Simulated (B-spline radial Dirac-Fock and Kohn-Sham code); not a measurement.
These are calculated numbers from a radial finite-basis atomic code; the model is relativistic Hartree-Fock (Dirac-Fock) wave functions, averaged over the configuration.

Q: This computed X-ray form factor belongs to an atom or ion in its tabulated ground configuration. Which?

```
sin θ/λ (Å⁻¹)      f₀
          0.2  19.189
         0.25  18.755
          0.6  14.283
          0.8  11.602
          0.9  10.444
            1   9.444
          1.6   6.188
            2   5.205
            3   3.171
```

A: Kr¹⁶⁺, with 20 electrons in [Ar] 3d2. f₀ tends to the number of electrons as s goes to zero, which the first rows give only roughly, and the rate of fall reflects the nuclear charge, 36.

Q: This computed X-ray form factor belongs to an atom or ion in its tabulated ground configuration. Which?

```
sin θ/λ (Å⁻¹)     f₀
         0.25  7.990
         0.35  7.981
         0.45  7.969
          0.5  7.962
          0.6  7.945
          1.4  7.708
            3  6.780
            4  6.015
            5  5.216
```

A: U⁸⁴⁺, with 8 electrons in [He] 2s2 2p4. f₀ tends to the number of electrons as s goes to zero, which the first rows give only roughly, and the rate of fall reflects the nuclear charge, 92.

Q: This computed X-ray form factor belongs to an atom or ion in its tabulated ground configuration. Which?

```tsv
sin θ/λ (Å⁻¹)	f₀
0.05	44.909
0.08	44.767
0.1	44.637
0.2	43.575
0.26	42.636
0.41	39.491
0.67	32.613
2.74	9.561
5.57	4.050
```

A: Hf²⁷⁺, with 45 electrons in [Kr] 4d9. f₀ tends to the number of electrons as s goes to zero, which the first rows give only roughly, and the rate of fall reflects the nuclear charge, 72.
